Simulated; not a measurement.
Reactions of C2H6AlF (`[CH3][Al]([CH3])[F]`).

Isolated molecules relaxed with PBE0-D4/def2-TZVP; ΔE leaves out vibrations. CCSD(T)/CBS is the MP2 limit (def2-TZVPP, def2-QZVPP) plus CCSD(T) − MP2 in def2-TZVPP, frozen cores. This one scheme is used for every species, atoms too. Functionals use def2-TZVPP. No spin–orbit coupling; open shells (•) take unrestricted orbitals. Spin–orbit coupling would lower the free atoms: a little for F. Bonds to Ge, Se are less sure, by a few kJ/mol each and by 10 to 20 or more in all where they break to atoms, as the def2 sets lack core-valence functions. Scalar relativity is left out up to krypton. Each species was taken in one conformer, which may not be the lowest. Close contacts that the SMILES don't draw, and that count in the energies: Cl···Al 2.55 Å in `[CH3][Al]([CH3])[O]BCl`.

```json
{"reaction": "`[CH3][Al]([CH3])[F]` + `OBCl` → `[CH3][Al]([CH3])[O]BCl` + H–F", "CCSD(T)/CBS(def2) (kJ/mol)": "?"}
{"reaction": "`[CH3][Al]([CH3])[F]` + `CBBF` → `[CH3][Al]([F])[F]` + `CBBC`", "CCSD(T)/CBS(def2) (kJ/mol)": "-64"}
{"reaction": "`[CH3][Al]([CH3])[F]` + F• → `[CH2][Al]([CH3])[F]`• + H–F", "CCSD(T)/CBS(def2) (kJ/mol)": "-154"}
{"reaction": "`[CH3][Al]([CH3])[F]` + `OC(F)[O][GeH3]` → `[CH3][Al]([F])[O][GeH3]` + `CC(O)F`", "CCSD(T)/CBS(def2) (kJ/mol)": "?"}
{"reaction": "`[CH3][Al]([CH3])[F]` + CH₃NH₂ → `C[NH][Al]([CH3])[F]` + CH₄", "CCSD(T)/CBS(def2) (kJ/mol)": "-98"}
{"reaction": "`[CH3][Al]([CH3])[F]` + H• → `[CH2][Al]([CH3])[F]`• + H₂", "CCSD(T)/CBS(def2) (kJ/mol)": "-19"}
{"reaction": "`[CH3][Al]([CH3])[F]` + `N[SiH3]` → `[CH3][Al]([F])[NH][SiH3]` + CH₄", "CCSD(T)/CBS(def2) (kJ/mol)": "-113"}
{"reaction": "`[CH3][Al]([CH3])[F]` + `OBC[SiH3]` → `[CH3][Al]([F])[CH2][SiH3]` + `CBO`", "CCSD(T)/CBS(def2) (kJ/mol)": "-3"}
{"reaction": "`[CH3][Al]([CH3])[F]` + H₂Se → `[CH3][Al]([CH3])[SeH]` + H–F", "CCSD(T)/CBS(def2) (kJ/mol)": "61"}
{"reaction": "`[CH3][Al]([CH3])[F]` + `CF` → `[CH3][Al]([F])[CH2]F` + CH₄", "CCSD(T)/CBS(def2) (kJ/mol)": "?"}
```

**Question.** Fill in the missing values. (An estimate is asked.)

**Answer.** The calculation gave: `[CH3][Al]([CH3])[F]` + `OBCl` → `[CH3][Al]([CH3])[O]BCl` + H–F: +29.7 kJ/mol; `[CH3][Al]([CH3])[F]` + `OC(F)[O][GeH3]` → `[CH3][Al]([F])[O][GeH3]` + `CC(O)F`: -153.6 kJ/mol; `[CH3][Al]([CH3])[F]` + `CF` → `[CH3][Al]([F])[CH2]F` + CH₄: +18.7 kJ/mol.

Largest T1 diagnostic: 0.012, for `CBBF`.

Wall times of runs on species here (2 to 13 atoms): PBE0-D4/def2-TZVPP single point (24 runs), 0.05 to 10 s each on 2 to 4 threads, plus one NVIDIA H100 GPU for one of the runs; MP2/def2-QZVPP single point (17 runs), 3.3 to 53 s each on 2 to 4 threads, plus one NVIDIA H100 GPU for one of the runs; PBE0-D4/def2-TZVP relaxation (24 runs), 0.15 s to 5.7 min each on 2 to 4 threads, plus one NVIDIA H100 GPU for one of the runs; PBE0-D4/def2-TZVP vibrational analysis (18 runs), 0.15 s to 3.9 min each on 2 to 4 threads. They ran on various AMD EPYC, Arm Neoverse and Intel Xeon processors (where recorded). Some hosts and some GPUs were shared, so the times are rough. The program was a development build.
